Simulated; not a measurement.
SiC₃. Charge 0, multiplicity 1. Geometry PBE-D4/def2-TZVP.

```csv
atom,x (Å),y (Å),z (Å)
Si1,-1.180,-0.460,0.950
C2,-0.399,0.408,-0.490
C3,0.571,-0.341,0.351
C4,1.008,0.392,-0.811
```

B3LYP takes the VWN-RPA correlation. The structure comes from a short search, and lower isomers may exist.

Q: Estimate the orbital energies around the gap (eV) with PBE-D4/def2-SVP, PBE-D4/def2-TZVPD, r2SCANh-D4/def2-TZVP, B3LYP-D4/def2-TZVP, PBE0-D4/def2-TZVP.

A: 
```
orbital  PBE-D4/def2-SVP  PBE-D4/def2-TZVPD  r2SCANh-D4/def2-TZVP  B3LYP-D4/def2-TZVP  PBE0-D4/def2-TZVP
HOMO−13          -270.96            -270.80               -278.14             -278.52            -280.01
HOMO−12          -270.91            -270.75               -278.13             -278.52            -280.00
HOMO−11          -139.55            -139.43               -146.09             -145.56            -147.07
HOMO−10           -96.55             -96.33               -100.47             -100.98            -101.82
 HOMO−9           -96.37             -96.15               -100.32             -100.84            -101.68
 HOMO−8           -96.30             -96.06               -100.24             -100.76            -101.60
 HOMO−7           -23.37             -23.38                -25.39              -25.35             -26.03
 HOMO−6           -15.67             -15.64                -16.96              -17.12             -17.60
 HOMO−5           -12.14             -12.32                -13.61              -13.71             -14.16
 HOMO−4           -10.19             -10.15                -10.75              -10.79             -11.15
 HOMO−3            -9.39              -9.48                -10.31              -10.58             -10.87
 HOMO−2            -8.25              -8.24                 -8.96               -9.20              -9.47
 HOMO−1            -7.32              -7.39                 -8.09               -8.37              -8.59
   HOMO            -5.45              -5.63                 -6.33               -6.61              -6.86
   LUMO            -4.81              -4.82                 -4.34               -4.06              -3.91
 LUMO+1            -2.86              -2.92                 -2.19               -1.89              -1.69
 LUMO+2            -2.02              -2.21                 -1.69               -1.57              -1.37
 LUMO+3            -1.21              -1.43                 -0.57               -0.38              -0.15
 LUMO+4             0.79              -0.16                  1.06                0.70               0.95
 LUMO+5             2.26               0.17                  2.29                1.99               2.29
```

Wall time of the runs with 4 atoms in the input: PBE-D4/def2-SVP single point, 0.3 s; B3LYP-D4/def2-TZVP single point, 0.7 s; PBE0-D4/def2-TZVP single point, 0.7 s; PBE-D4/def2-TZVPD single point, 0.75 s; r2SCANh-D4/def2-TZVP single point, 1.3 s. They ran on 4 threads of Arm Neoverse V2. Launch command: `dft run in.yaml --threads 4 --pin off --events-out ev --progress --plain --max-ram 3916MiB`. Each time covers all that its run computed. The hosts were shared, and the program was a development build.
